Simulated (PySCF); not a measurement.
Identify the unknown among the candidates.

All candidates are C6H11N.

| technique | computed result |
| --- | --- |
| Triplet | lowest triplet excitation (Tamm–Dancoff): 4.35 eV [TDA CAM-B3LYP/def2-SVPD] |
| Dipole | 1.48 D [CAM-B3LYP/def2-SVPD] |
| Rotational structure | rotational constants A, B, C: 5.942, 1.756, 1.516 GHz [GFN2-xTB] |
| UV, strongest line | among the 8 lowest singlet transitions: S4 at 6.97 eV (178 nm, f = 0.261) [TDDFT CAM-B3LYP/def2-SVPD] |
| Polarisability | 76.9 au [CAM-B3LYP/def2-SVPD] |
| UV, first state | lowest singlet excitation: 6.06 eV (205 nm, f = 0.005) [TDDFT CAM-B3LYP/def2-SVPD] |

Gas-phase values; electronic properties from PySCF, density fitting. Levels stand in brackets. One conformer (not necessarily the lowest) at the GFN2-xTB geometry, without solvent, vibrations or thermal averaging.

Task: Which candidate is it?
A. `CCC1=CCNC1`
B. `[H]/N=C(/C=C)CCC`
C. `C1CC(N2CC2)C1`

Result: A. It is `CCC1=CCNC1`. Numbering: `[CH3:1][CH2:2][C:3]1=[CH:4][CH2:5][NH:6][CH2:7]1`. Its formula, C6H11N, gives 2 degrees of unsaturation: 1 ring and 1 π bond in the structure found. The optimised geometry has point group C1 and is an asymmetric top.

The others, at the same levels:
- `[H]/N=C(/C=C)CCC` fails: its computed lowest singlet excitation is 4.68 eV (265 nm, f = 0.000) (against 6.06 eV), lowest triplet excitation (Tamm–Dancoff) is 3.64 eV (against 4.35 eV) and strongest line among the 8 lowest singlet transitions is S2 at 6.26 eV (198 nm, f = 0.426) (against S4 at 6.97 eV).
- `C1CC(N2CC2)C1` fails: its computed lowest singlet excitation is 6.82 eV (182 nm, f = 0.038) (against 6.06 eV), lowest triplet excitation (Tamm–Dancoff) is 6.61 eV (against 4.35 eV) and static isotropic polarisability is 74.9 au (against 76.9 au).

Each candidate is one conformer, not necessarily the lowest. Dipoles, sizes and rotational constants follow the conformer. The torsions of the flexible species, by atom-mapped SMILES:
- `[H]/[N:4]=[C:3](/[CH:2]=[CH2:1])[CH2:5][CH2:6][CH3:7]`: C1–C2–C3–N4 171°, C2–C3–C5–C6 -72°, C3–C5–C6–C7 -65°
- `[CH2:1]1[CH2:2][CH:3]([N:4]2[CH2:5][CH2:6]2)[CH2:7]1`: C2–C3–N4–C5 94°

The conformers of `CCC1=CCNC1` aren't listed.

Cost: 3 timed runs behind this (TDDFT CAM-B3LYP/def2-SVPD; inputs of 18 atoms) took 47 to 80 s of wall time each, on one thread of Intel Xeon Platinum 8259CL (where recorded). Some hosts were shared with other jobs, which can slow a run.
